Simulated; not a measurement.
Species: sum formula HgOBr, charge 0, multiplicity 2. The spin state was set by rule; other spins were not relaxed. 
Coordinates optimised at B3LYP-D3(BJ)/def2-TZVP:
SMILES: [O]=[Hg][Br]
```xyz
3

Hg     0.0000     0.0000    -0.5562
Br     0.0000     0.0000     1.8529
O      0.0000     0.0000    -2.5447
```
Charge 0, spin multiplicity 2.

Wanted: vertical ionisation energy (to the triplet state of charge +1; each state is the SCF solution reached for its spin), in eV. Valence correlation only, unless marked. Open shells are spin-unrestricted. Spin-orbit coupling is left out. The frozen core is the preceding noble-gas configuration, with the filled d and f shells of earlier blocks. In def2 rows, elements after Kr have scalar-relativistic effective core potentials. 

```json
[
 {"level": "PBE/def2-TZVPD", "program": "unnamed code", "vertical ionisation energy (eV)": "9.97"},
 {"level": "r2SCAN/def2-TZVPD", "program": "unnamed code", "vertical ionisation energy (eV)": "…"},
 {"level": "B3LYP/def2-TZVPD", "program": "unnamed code", "vertical ionisation energy (eV)": "10.43"},
 {"level": "PBE0/def2-TZVPD", "program": "unnamed code", "vertical ionisation energy (eV)": "10.45"},
 {"level": "BHLYP/def2-TZVPD", "program": "unnamed code", "vertical ionisation energy (eV)": "…"},
 {"level": "wB97M-V/def2-TZVPD", "program": "unnamed code", "vertical ionisation energy (eV)": "10.81"},
 {"level": "wB97X-V/def2-TZVPD", "program": "unnamed code", "vertical ionisation energy (eV)": "10.86"},
 {"level": "CCSD/def2-TZVPPD", "program": "unnamed code", "vertical ionisation energy (eV)": "10.57"}
]
```

Some entries are withheld; supply them.


- r2SCAN/def2-TZVPD, vertical ionisation energy (eV): 10.20
- BHLYP/def2-TZVPD, vertical ionisation energy (eV): 10.56
